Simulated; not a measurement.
A nudged elastic band was laid between two geometries of BH4N + CH4O (12 atoms, charge 0, multiplicity 1).

Level of theory: RKS B3LYP/6-31G*.

* movable images: 7
* climbing image: yes
* spring: 5.0 eV/Å²
* optimiser: quadratic models (default)
* start path: through a guess of the saddle point
* force threshold: 0.05 eV/Å
* iteration limit: 51
* end points: relaxed

First end point:

```xyz
12
Properties=species:S:1:pos:R:3
B 0.201 -0.635 0.286
N 0.115 -0.424 1.668
H -0.745 -0.528 2.192
H 0.928 -0.295 2.257
H 1.271 -0.580 -0.240
H -0.805 -0.853 -0.322
O -0.225 2.590 0.649
C -1.602 2.855 0.450
H -2.112 2.058 -0.113
H -2.146 3.013 1.396
H -1.671 3.778 -0.134
H -0.149 1.738 1.109
```

Last end point:

```xyz
12
Properties=species:S:1:pos:R:3
B -0.058 0.494 0.147
N 0.144 0.131 1.840
H -0.707 0.293 2.381
H 0.423 -0.841 1.972
H 1.019 0.155 -0.293
H -0.999 -0.220 -0.151
O -0.266 1.900 0.068
C -1.568 2.402 0.220
H -2.300 1.839 -0.379
H -1.917 2.379 1.271
H -1.583 3.451 -0.102
H 0.875 0.732 2.221
```

(1) Which bonds break or form, and what moves?

(2) Give the energies along the band, and the barrier.

(3) What is the geometry of the highest image?

(4) What are the harmonic wavenumbers there?

The band took 15 iterations and roughly 5 core-minutes.

## Answers

(1) Bonds broken: O7–H12. Bonds formed: B1–O7, N2–H12. BH4N + CH4O becomes CH8BNO.

(2) The run converged. The highest image is number 4 of 0 to 8, 0.49 eV above the first end and 1.03 eV above the last; the last end lies 0.54 eV below the first. A vibrational analysis at the climbing image gives one clearly imaginary mode, 1245i cm⁻¹: a first-order saddle point. The orbitals stay closed-shell, which can raise the energy where a bond breaks towards radicals; this wasn't checked here.

| image | path coordinate (Å) | energy (eV) | O7–H12 (Å) | B1–O7 (Å) | N2–H12 (Å) |
| --- | --- | --- | --- | --- | --- |
| 0 | 0.00 | 0.00 | 0.97 | 3.27 | 2.25 |
| 1 | 0.77 | 0.01 | 0.97 | 3.03 | 2.33 |
| 2 | 1.54 | 0.03 | 0.97 | 2.74 | 2.38 |
| 3 | 2.31 | 0.15 | 0.98 | 2.19 | 2.10 |
| 4 | 3.08 | 0.49 | 1.18 | 1.62 | 1.37 |
| 5 | 4.17 | -0.47 | 2.39 | 1.43 | 1.02 |
| 6 | 5.26 | -0.51 | 2.50 | 1.43 | 1.02 |
| 7 | 6.35 | -0.52 | 2.68 | 1.42 | 1.02 |
| 8 | 7.44 | -0.54 | 2.70 | 1.42 | 1.02 |

(3) 
```xyz
12
Properties=species:S:1:pos:R:3
B 0.028 0.327 0.282
N 0.009 -0.133 1.789
H -0.705 -0.803 2.057
H 0.898 -0.404 2.200
H 1.111 0.282 -0.235
H -0.911 -0.094 -0.347
O -0.275 1.845 0.755
C -1.471 2.492 0.326
H -2.347 1.839 0.436
H -1.610 3.402 0.917
H -1.365 2.762 -0.729
H -0.301 1.200 1.744
```

(4) 1245i, 120, 168, 305, 460, 629, 652, 711, 844, 865, 925, 1093, 1113, 1166, 1186, 1213, 1236, 1474, 1501, 1521, 1532, 1636, 1915, 2542, 2616, 3037, 3112, 3138, 3525, 3615 cm⁻¹.

The run took 5.5 min on 1 thread of AMD EPYC 7R43 64-Core Processor (Zen 3) (shared host), peak memory 0.16 GiB.
